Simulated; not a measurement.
Stepwise reaction of `C[SiH2]O[SiH3]` with water, as a gas-phase model of exchange steps in deposition or etching. ΔE in kJ/mol.

Gas-phase electronic energies from the program, PBE0-D4/def2-TZVP geometries. CBS: MP2 limit from def2 TZ/QZ plus the TZ coupled-cluster correction, frozen cores. This one scheme is used for every species. DFT in def2-TZVPP. B3LYP here is the variant with VWN-RPA as its local correlation; programs differ in this. Each species was taken in one conformer, which may not be the lowest.

```json
{"step": "1", "reaction": "`C[SiH2]O[SiH3]` + H₂O → `C[SiH](O)O[SiH3]` + H₂", "PBE-D4": "-91.3", "B3LYP-D4": "-97.2", "ωB97M-V": "-98.1", "CCSD(T)/CBS": "-94.7"}
{"step": "2", "reaction": "`C[SiH](O)O[SiH3]` + H₂O → `C[SiH](O)O[SiH2]O` + H₂", "PBE-D4": "-89.2", "B3LYP-D4": "-93.8", "ωB97M-V": "-96.2", "CCSD(T)/CBS": "-92.1"}
```

(1) Give the row of step 3, `C[SiH](O)O[SiH2]O` + H₂O → `C[SiH](O)O[SiH](O)O` + H₂. (Best estimate.)

(2) By hand: ΔE of the 3 steps together at CCSD(T)/CBS.

## Answers

(1) The calculation gave: 
```json
{"step": "3", "reaction": "`C[SiH](O)O[SiH2]O` + H₂O → `C[SiH](O)O[SiH](O)O` + H₂", "PBE-D4": "-99.3", "B3LYP-D4": "-106.0", "ωB97M-V": "-107.0", "CCSD(T)/CBS": "-104.2"}
```

(2) (-94.7) + (-92.1) + (-104.2) = -291.0 kJ/mol, or -97.0 kJ/mol a step.

In ΔE step 3 is the lowest and step 2 the highest. All are downhill at CCSD(T)/CBS. PBE-D4 differs from CCSD(T)/CBS by 2.9 to 4.9 kJ/mol a step. Isolated molecules leave out the surface, adducts and barriers. Largest T1 diagnostic: 0.011.

Wall-clock times of runs on species here (2 to 15 atoms): B97M-V/def2-TZVPP single point (3 runs), 0.15 to 16 s each on 2 threads; PBE0-D4/def2-TZVP relaxation (6 runs), 0.15 s to 2.1 min each on 2 threads, plus one NVIDIA H100 GPU for 3 of the runs. The processor was AMD EPYC 7R13 (where recorded). Some hosts and some GPUs were shared with other jobs. The program was a development build.
